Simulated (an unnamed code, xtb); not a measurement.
PBE-D3(BJ) against CCSD(T) for [AlHCl]+, multiplicity 1. Each level is taken at its own relaxed geometries (xtb for GFN1-xTB, GFN2-xTB; the unnamed code for the rest; where no basis is named, def2-TZVP; correlated levels with the program's default frozen cores; DFT functionals carry a dispersion term only where D3 is named; B3LYP without a tag has the VWN-RPA local term).

The structure compared is the lowest at CCSD(T) among those that both levels reach and that pass the checks made (modes over 15 cm⁻¹, clear bonding, no singlet with degenerate open orbitals and, where defined, T1 under 0.022 for singlets or 0.03 for open shells and <S²> within 0.1 of the pure value). Its geometry at PBE-D3(BJ):

```xyz
3

Al     0.1490     0.0000    -0.0290
H      1.6810     0.0000    -0.3226
Cl    -1.8301     0.0000     0.3516
```
Charge +1, spin multiplicity 1.

```
quantity                               GFN1-xTB  GFN2-xTB  B3LYP/6-31G*  HF/6-31G*     HF  PBE-D3(BJ)    MP2  CCSD(T)
-------------------------------------  --------  --------  ------------  ---------  -----  ----------  -----  -------
mean Al–H bond (Å)                        1.489     1.525         1.552      1.540  1.533       1.560  1.540        …
mean Cl–Al bond (Å)                       1.997     1.969         2.016      2.002  1.996       2.015  2.006        …
highest mode (cm⁻¹)                        1880      1900          2082       2213   2188        2010   2132        …
harmonic zero-point energy (kcal/mol)      4.63      5.39          4.94       5.30   5.28        4.82   5.13        …
```

Task: Estimate the withheld CCSD(T) values from the levels shown.

Result: 
- mean Al–H bond (Å), CCSD(T): 1.546
- mean Cl–Al bond (Å), CCSD(T): 2.009
- highest mode (cm⁻¹), CCSD(T): 2080
- harmonic zero-point energy (kcal/mol), CCSD(T): 5.02

PBE-D3(BJ) − CCSD(T): mean Al–H bond (Å) +0.014; mean Cl–Al bond (Å) +0.006; highest mode (cm⁻¹) -70; harmonic zero-point energy (kcal/mol) -0.20.

The ab initio and DFT runs are restricted. Only some starts were tried; other isomers or loose complexes may lie lower. Modes are matched by rank, not by symmetry. 

CCSD(T) is a level with limits of its own, so these are differences from it and not errors. Differences are taken before rounding.
Bonds are judged by distance (1.2 times the sum of covalent radii, 1.32 for bridging hydrogen, 1.5 where pieces are held stiffly; atoms across a flat four-ring of two O, N, S or halogen bridges, and doubly bridged s-block atoms, are not joined).
